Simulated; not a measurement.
Reaction (ligand exchange at the Si–C bond): `NC[SiH]([SiH3])S` + CH₃OH → `CO[SiH]([SiH3])S` + CH₃NH₂

Computed with an electronic-structure code on PBE0-D4/def2-TZVP structures; ΔE is electronic, products minus reactants. CCSD(T)/CBS adds triple-zeta CCSD(T) − MP2 to the extrapolated MP2 energy (def2 sets, frozen cores). This one scheme is used for every species. DFT in def2-TZVPP. Each species was taken in one conformer, which may not be the lowest.

```tsv
level	ΔE (kJ/mol)
PBE0	-100.0
CCSD/def2-TZVPP	-109.0
HF/def2-QZVPP	-126.5
CCSD/CBS(def2)	-108.2
```

Q: What does CCSD(T)/CBS give? (An estimate is asked.)

A: Computed: -106.0 kJ/mol. The listed levels differ from it by 6.0, -3.0, -20.5, -2.2 kJ/mol.

Largest T1 diagnostic among the species: 0.012.

In def2-TZVPP, CCSD(T) changes the Hartree–Fock value by +18.6 kJ/mol (the triples alone add +2.2 kJ/mol) and MP2 changes it by +17.6 kJ/mol. The D4 term adds +3.2 kJ/mol with B3LYP and +1.8 kJ/mol with PBE0; it sums over pairs of atoms, weighted by their polarisabilities, and B3LYP, whose exchange is more repulsive, gets the larger term.

B3LYP here is the variant with VWN-RPA as its local correlation; programs differ in this.

CCSD(T)/CBS has its own doubt, a few kJ/mol and more with outer-core shells, so smaller differences from it don't rank the levels.

Wall times of runs on species here (6 to 14 atoms): PBE0-D4/def2-TZVPP single point (4 runs), 1.1 to 14 s each on 2 to 4 threads, plus one NVIDIA H100 GPU for one of the runs; CCSD(T)/def2-QZVPP single point, 87 s on 2 threads. The processor was AMD EPYC 7R13 (where recorded). Some hosts and some GPUs were shared with other jobs. The program was a development build.
